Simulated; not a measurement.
`CCB(N)Br` → `[CH2]` (triplet) + `CB(N)Br` at 400 K and 1 bar (formal loss of a carbene).

Calculated with an electronic-structure code (gas phase, PBE0-D4/def2-TZVP geometries, no zero-point term in ΔE). CCSD(T)/CBS adds triple-zeta CCSD(T) − MP2 to the extrapolated MP2 energy (def2 sets, frozen cores). This one scheme is used for every species. Triplets are unrestricted, without spin–orbit coupling. For Br outer-core shells are correlated without core-valence functions, which leaves a few kJ/mol of doubt a bond. Scalar relativity is left out up to krypton. One conformer a species, not always the lowest.

```json
{"species": "`CCB(N)Br`", "CCSD(T)/CBS energy (Eh)": "-2733.23996", "H − E (kJ/mol)": "290.2", "S (J/(mol·K))": "384.3"}
{"species": "`[CH2]` (triplet)", "CCSD(T)/CBS energy (Eh)": "-39.09499", "H − E (kJ/mol)": "59.0", "S (J/(mol·K))": "205.7"}
{"species": "`CB(N)Br`", "CCSD(T)/CBS energy (Eh)": "-2693.98242", "H − E (kJ/mol)": "208.3", "S (J/(mol·K))": "345.3"}
```

H − E and S are ideal-gas, rigid-rotor, harmonic terms from PBE0-D4/def2-TZVP, for one conformer and one mirror image of each species, with the whole ground term of open shells counted as degenerate. 1 Eh = 2625.50 kJ/mol, R = 8.31446 J/(mol·K).

**Question.** By hand: ΔE, ΔH, ΔS and ΔG.

**Answer.** ΔE = (-39.09499) + (-2693.98242) − (-2733.23996) = 0.16255 Eh = 426.8 kJ/mol. Δ(H − E) = 59.0 + 208.3 − 290.2 = -22.9, so ΔH = 403.9 kJ/mol. ΔS = 205.7 + 345.3 − 384.3 = 166.7 J/(mol·K). ΔG = 403.9 − 400 × (166.7)/1000 = 337.2 kJ/mol.

**Question.** By hand: the equilibrium constant, and the temperature at which ΔG would vanish if ΔH and ΔS stayed fixed.

**Answer.** log₁₀ K = −ΔG/(RT ln 10) = -44.0. ΔG = 0 at ΔH/ΔS = 2423 K.

The number of gas molecules changes by +1, which sets the sign of ΔS. A doubt of 5 kJ/mol in ΔE shifts log₁₀ K by 0.7 here. Other conformers and mirror images would add mixing entropy, several J/(mol·K) or more a flexible species. Modes under 60 cm⁻¹, often nearly free rotors, make the harmonic entropy too high. A triplet takes part, so the spin changes. These are equilibria of isolated gas molecules and say nothing of rates. Largest T1 diagnostic: 0.011 (customary marks: 0.02 for closed shells, 0.045 for open ones).

Wall times of runs on species here (3 to 12 atoms): PBE0-D4/def2-TZVP relaxation (3 runs), 2.4 to 35 s each; PBE0-D4/def2-TZVP vibrational analysis (3 runs), 1.9 s to 2.9 min each. They ran on 2 to 4 threads of various AMD EPYC and Arm Neoverse processors. The hosts were shared, and the program was a development build.
